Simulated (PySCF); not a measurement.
## Electron correlation in Ra (radium, neutral)

[Rn] 7p2, high-spin 3P determinant (an excited configuration). Computed with PySCF 2.14 in ANO-RCC-VTZP, with the spin-free X2C one-electron Hamiltonian (Gaussian nucleus). Frozen: [Rn]; 2 electrons correlated.

With two correlated electrons CCSD is exact within the correlated space (frozen core and kept virtual orbitals).

| level | correlation energy (mhartree) |
| --- | --- |
| CCSD | -19.96 |

Diagnostics: T1 = 0.040, D1 = 0.0567, largest double amplitude 0.804.

Task: Is a single reference adequate?

Result: Not fully. Spin-orbit coupling is strong in this species (close to jj coupling), so the high-spin LS determinant is a model state, not a physical level. T1 exceeds 0.03, a sign that the reference determinant is poor. A double-excitation amplitude exceeds 0.15, a sign of near-degeneracy.

Spin-orbit coupling is strong in this species, so the high-spin LS determinant is a model state.
